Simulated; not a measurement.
`c1c[se]c(-c2ccc(-c3ccc(-c4ccc(-c5ccc(-c6ccc(-c7ccc(-c8ccc[se]8)[se]7)[se]6)[se]5)[se]4)[se]3)[se]2)c1`, 58 atoms. Hardware: 4 threads of AMD EPYC 7R13 on a shared host and a share (37 GiB) of an NVIDIA H100 80GB HBM3.

Single mean-field runs in def2-SVP are fitted with def2-universal-jkfit.

Question: How many basis functions does each of these runs have, and roughly what does it cost? PBE-D4/def2-SVP, charge 1 doublet at the geometry of the charge 0 singlet, energy, from earlier orbitals; PBE-D4/def2-SVP, charge 0 triplet at the geometry of the charge 0 singlet, energy, from earlier orbitals; PBE0-D4/def2-SVP, charge -1 doublet at the geometry of the charge 0 singlet, energy; PBE-D4/def2-SVP, charge 0 singlet, energy and forces, from earlier orbitals; PBE0-D4/def2-SVP, charge 1 doublet at the geometry of the charge 0 singlet, energy; PBE0-D4/def2-SVP, charge 0 triplet at the geometry of the charge 0 singlet, energy; r2SCAN-D4/def2-SVP, charge 0 singlet, energy, from earlier orbitals; r2SCAN-D4/def2-SVP, charge 0 singlet, relaxation, 12 steps; PBE0-D4/def2-SVP, charge 0 singlet, energy, from earlier orbitals; PBE-D4/def2-SVP, charge -1 doublet at the geometry of the charge 0 singlet, energy, from earlier orbitals.

Answer: Other jobs shared the machine, so times can vary by a factor of up to 3. A dash marks memory too small to be measured apart from the calling script's.

| run | functions | fitting or Cholesky vectors | wall time | peak host memory (GiB) |
| --- | --- | --- | --- | --- |
| r2SCAN-D4/def2-SVP, charge 0 singlet, energy, from earlier orbitals | 794 | 4852 | 4.7 s | – |
| PBE-D4/def2-SVP, charge 0 singlet, energy and forces, from earlier orbitals | 794 | 4852 | 5.5 s | 1.4 |
| PBE0-D4/def2-SVP, charge 0 singlet, energy, from earlier orbitals | 794 | 4852 | 6.5 s | – |
| PBE-D4/def2-SVP, charge -1 doublet at the geometry of the charge 0 singlet, energy, from earlier orbitals | 794 | 4852 | 7 s | 1.5 |
| PBE-D4/def2-SVP, charge 0 triplet at the geometry of the charge 0 singlet, energy, from earlier orbitals | 794 | 4852 | 7 s | 1.5 |
| PBE-D4/def2-SVP, charge 1 doublet at the geometry of the charge 0 singlet, energy, from earlier orbitals | 794 | 4852 | 7 s | 1.5 |
| PBE0-D4/def2-SVP, charge 1 doublet at the geometry of the charge 0 singlet, energy | 794 | 4852 | 15 s | 1.6 |
| PBE0-D4/def2-SVP, charge -1 doublet at the geometry of the charge 0 singlet, energy | 794 | 4852 | 15 s | 1.6 |
| PBE0-D4/def2-SVP, charge 0 triplet at the geometry of the charge 0 singlet, energy | 794 | 4852 | 23 s | 1.6 |
| r2SCAN-D4/def2-SVP, charge 0 singlet, relaxation, 12 steps | 794 | 4852 | 53 s | 1.4 |
